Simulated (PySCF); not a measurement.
# Rg¹⁰⁷⁺ (roentgenium, charge +107): Hartree-Fock from Schrödinger to Dirac-Coulomb-Breit

Occupied: 1s1/2, 2s1/2. Hartree-Fock calculated with PySCF 2.14 in an uncontracted even-tempered set (15 s from 43 bohr⁻², ratio 2.7; 14 p from 51 bohr⁻², ratio 2.7), Gaussian nucleus throughout. NR is non-relativistic, sf-X2C the spin-free one-electron X2C Hamiltonian, X2C adds the bare one-electron spin-orbit term, X2C-SNSO screens it by Boettger's factors, DC is four-component Dirac-Coulomb, and the Gaunt and Breit terms are added at first order (total energies over the DC spinors, levels after relaxing the spinors in that mean field). QED terms are absent. Levels marked empty are virtual spinors of this ion.

| Hamiltonian | E (hartree) | E − E(DC) (hartree) | CPU seconds |
| --- | --- | --- | --- |
| NR | -15224.4967 | 4026.2161 | 0.28 |
| sf-X2C | -19230.1845 | 20.5283 | 0.17 |
| X2C | -19230.1845 | 20.5283 | 0.17 |
| X2C-SNSO | -19230.1845 | 20.5283 | 0.17 |
| DC | -19250.7128 | 0.0000 | 3.1 |
| DC+Gaunt | -19220.2640 | 30.4488 | 5.5 |
| DC+Breit | -19221.0410 | 29.6717 | 40 |

```
   level (eV)         NR     sf-X2C        X2C   X2C-SNSO         DC   DC+Gaunt   DC+Breit
        1s1/2  -164531.0  -204904.4  -204904.4  -204904.4  -205378.1  -204658.2  -204668.3
        2s1/2   -40258.5   -53045.2   -53045.2   -53045.2   -53123.2   -53022.7   -53033.1
2p1/2 (empty)   -39624.7   -43539.8   -52284.2   -52033.2   -52160.9   -51985.1   -52001.9
2p3/2 (empty)   -39624.7   -43539.8   -41091.6   -41130.0   -41143.5   -41071.3   -41089.5
3s1/2 (empty)   -17514.9   -21790.2   -21790.2   -21790.2   -21811.2   -21784.5   -21788.7
```

```
interval (eV)    X2C  X2C-SNSO     DC  DC+Gaunt  DC+Breit
2p3/2 − 2p1/2  11190     10900  11020     10910     10910
```

Weight of the small component: 1s1/2 0.202, 2s1/2 0.0521, 2p1/2 0.0521, 2p3/2 0.0409, 3s1/2 0.0214.

The whole ladder took 50 s of wall time on 1 thread of Neoverse-V1 (shared host), launched as `OMP_NUM_THREADS=1 python relrun3.py TASK.json OUT` (a driver that calls PySCF for each Hamiltonian).

Dirac-Coulomb iterations, started from the X2C spinors:

```
with_ssss True, with_gaunt False, with_breit False
light speed = 137.03599967994
init E= -18762.3113910955
cycle= 1 E= -19250.7119013364  delta_E= -488  |g|=   10  |ddm|= 0.243
cycle= 2 E= -19250.7127715294  delta_E= -0.00087  |g|= 0.017  |ddm|= 0.00169
cycle= 3 E= -19250.7127715425  delta_E= -1.3e-08  |g|= 4.35e-05  |ddm|= 9.96e-06
```
